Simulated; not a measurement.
Results of a calculation; reference values are marked as such.
Species: Pa I. Configuration: [Rn] 5f2 6d1 7s2.

Level of theory: scalar-relativistic Kohn-Sham, LDA (Slater exchange, Perdew-Wang correlation), spin-polarised, spherical densities, finite nucleus; open shells are filled with parallel spins first (spin-orbit coupling, left out, can overturn this in heavy ions); Fermi nuclear charge, rms radius 5.6995 fm (a radial shooting solver on a logarithmic mesh with Libxc functionals).

Energy parts (eV):
part                       energy
total                  -739524.51
kinetic                 864489.96
electron-nucleus      -1867858.48
Hartree                 276062.57
exchange-correlation    -12218.56

Orbitals (lengths in bohr, moments of r in powers of bohr; <r^-3> diverges for s and p1/2; r(max) is where P^2 peaks; r(90%) holds 90 % of the orbital's charge):
orbital,occ.,eigenvalue (eV),<r^-3>,r(90%),r(max),<1/r>
1s up,1,-112804.7,-,0.0257,0.008298,120.1
1s down,1,-112804.7,-,0.0257,0.008298,120.1
2s up,1,-21007.34,-,0.0910,0.04917,28.31
2s down,1,-21007.32,-,0.0910,0.04917,28.31
2p up,3,-17537.43,45310,0.0885,0.04185,23.81
2p down,3,-17537.42,45310,0.0885,0.04185,23.81
3s up,1,-5283.355,-,0.221,0.1391,10.45
3s down,1,-5283.205,-,0.221,0.1391,10.45
3p up,3,-4316.851,10940,0.231,0.1415,9.178
3p down,3,-4316.697,10940,0.231,0.1415,9.178
3d up,5,-3459.585,1229,0.217,0.1155,8.529
3d down,5,-3459.458,1229,0.217,0.1155,8.529
4s up,1,-1335.023,-,0.467,0.3098,4.558
4s down,1,-1334.902,-,0.467,0.3098,4.557
4p up,3,-1018.895,2860,0.507,0.3306,4.021
4p down,3,-1018.784,2860,0.507,0.3306,4.021
4d up,5,-694.7566,291.9,0.539,0.3338,3.632
4d down,5,-694.6350,291.9,0.539,0.3338,3.632
4f up,7,-349.1693,64.76,0.563,0.2904,3.287
4f down,7,-349.0013,64.77,0.562,0.2904,3.287
5s up,1,-294.4402,-,0.963,0.6461,2.047
5s down,1,-293.8838,-,0.962,0.6458,2.049
5p up,3,-197.1198,668.0,1.09,0.7178,1.767
5p down,3,-196.4017,670.1,1.09,0.7174,1.769
5d up,5,-93.4733,54.80,1.32,0.8159,1.457
5d down,5,-92.5631,55.06,1.32,0.8150,1.459
5f up,2,-2.9184,4.653,2.66,1.115,0.8540
5f down,0,-1.8386,4.611,2.74,1.112,0.8472
6s up,1,-46.2678,-,2.14,1.381,0.8730
6s down,1,-45.1087,-,2.14,1.381,0.8724
6p up,3,-22.9548,107.4,2.69,1.651,0.6942
6p down,3,-21.8679,106.6,2.70,1.652,0.6920
6d up,1,-2.7881,3.596,5.11,2.465,0.3980
6d down,0,-2.0799,3.211,5.52,2.511,0.3792
7s up,1,-4.5118,-,5.92,3.497,0.3090
7s down,1,-4.0124,-,6.15,3.577,0.2985

The highest occupied level is 6d up at -2.788 eV. The density falls to 0.001 e/bohr^3 at r = 5.40 bohr. For comparison, the ionisation energy in NIST's Atomic Spectra Database is 5.9 eV (semi-empirical). In exact Kohn-Sham theory the highest level is minus the ionisation energy, but local and semilocal functionals leave it too shallow, through self-interaction and a potential that decays too fast; potentials with the right tail come closer. The spin density at the nucleus is 0.68 e/bohr^3 (1s 0.02, 2s -0.70, 3s -2.58, 4s 2.11, 5s -13.50, 6s 2.37, 7s 12.97). Summed over all electrons, <r^2> = 105.8 bohr^2, which gives a Langevin (diamagnetic) susceptibility term of -83.8 x 10^-6 cm^3/mol. Spin moment in Bohr magnetons: 3.

Time and hardware: the calculation behind this needed 0.41 s of wall time on one thread (processor not recorded).
